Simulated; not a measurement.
Reactions of `COB(C)OC`.

Program: an electronic-structure code. Geometries: PBE0-D4/def2-TZVP. ΔE: electronic, gas phase. CBS: MP2 limit from def2 TZ/QZ plus the TZ coupled-cluster correction, frozen cores. This one scheme is used for every species. Functionals use def2-TZVPP. B3LYP here is the variant with VWN-RPA as its local correlation; programs differ in this. Open shells (•) are unrestricted, without spin–orbit coupling. def2 core potentials past Kr. For Br, In, Mg, Sn outer-core shells are correlated without core-valence functions, which leaves a few kJ/mol of doubt a bond. Scalar relativity is left out up to krypton. One conformer a species, not always the lowest.

```
                                                             reaction  PBE0-D4 (kJ/mol)  B3LYP-D4 (kJ/mol)  r2SCAN-D4 (kJ/mol)  CCSD(T)/CBS(def2) (kJ/mol)
                `COB(C)OC` + `O[SiH]1CN1` → `COB(O)OC` + `C[SiH]1CN1`               -18                -14                 -14                         -12
      `COB(C)OC` + `Cl[CH2][SnH3]` → `[CH3][SnH2][CH2]Cl` + `COB(C)O`               -81                -76                 -81                         -89
           `COB(C)OC` + `[OH][AlH][SH]` → `C[O][AlH][SH]` + `COB(C)O`                 2                  2                   3                           6
                                  `COB(C)OC` + NH₃ → `COB(N)OC` + CH₄               -88                -92                 -91                         -86
             `COB(C)OC` + `C[O][Mg][SH]` → `COB(C)S` + `C[O][Mg][O]C`                79                 78                  77                          76
                                   `COB(C)OC` → `CO[B]OC`• + `[CH3]`•               450                443                 430                         463
`COB(C)OC` + `[Cl][In]([Br])[Br]` → `COB(C)Br` + `C[O][In]([Cl])[Br]`               154                155                 150                         147
                        `COB(C)OC` + `OB(S)S` → `COB(C)S` + `COB(O)S`                -8                 -7                  -8                          -8
                                `COB(C)OC` + `PS` → `CSP` + `COB(C)O`               -48                -42                 -46                         -47
              `COB(C)OC` + `S[CH2][ZnH]` → `COB(S)OC` + `C[CH2][ZnH]`               -53                -52                 -53                         -51
```

Largest T1 diagnostic: 0.014, for `CO[B]OC`•.

Wall times of runs on species here (4 to 15 atoms): PBE0-D4/def2-TZVPP single point (27 runs), 0.25 to 8 s each on 2 to 8 threads, plus one NVIDIA H100 GPU for 2 of the runs; r2SCAN-D4/def2-TZVPP single point (27 runs), 0.6 to 9 s each on 2 to 8 threads, plus one NVIDIA H100 GPU for 2 of the runs; PBE0-D4/def2-TZVP relaxation (27 runs), 0.85 to 76 s each on 2 to 8 threads, plus one NVIDIA H100 GPU for 4 of the runs; PBE0-D4/def2-TZVP vibrational analysis (22 runs), 1.7 s to 5.1 min each on 2 to 8 threads, plus one NVIDIA H100 GPU for one of the runs. They ran on various AMD EPYC, Arm Neoverse and Intel Xeon processors (where recorded). Some hosts and some GPUs were shared with other jobs. The program was a development build.
